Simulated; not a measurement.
C$_{2}$H$_{5}$AlAsN. Charge 0, multiplicity 1. Correlated methods include outer-core shells of As, which these sets cover unevenly. Scalar relativity is left out up to krypton. The bonds changed during the relaxation, so this is another structure than the one it started from.

```xyz
10

N    -2.049   -0.481    1.023
C    -0.907   -0.686    0.802
C     0.364   -0.344    0.350
Al   -1.026    1.295    0.237
As    0.928   -1.122   -1.368
H     1.118   -0.261    1.127
H    -1.528    1.524   -1.236
H    -0.843    2.315    1.422
H     1.904   -2.136   -0.778
H     2.039   -0.104   -1.579
```

(1) Give the diagnostics of a CCSD(T)/def2-TZVPP run (frozen core). (Estimate.)

Answers

(1) Computed: T1 = 0.0129, largest single amplitude 0.020, largest double 0.030, (T) share of the correlation energy 4.5 %, 9 CCSD cycles. The RHF solution is stable towards an unrestricted one. T1 lies under the customary mark of 0.02 for closed shells.
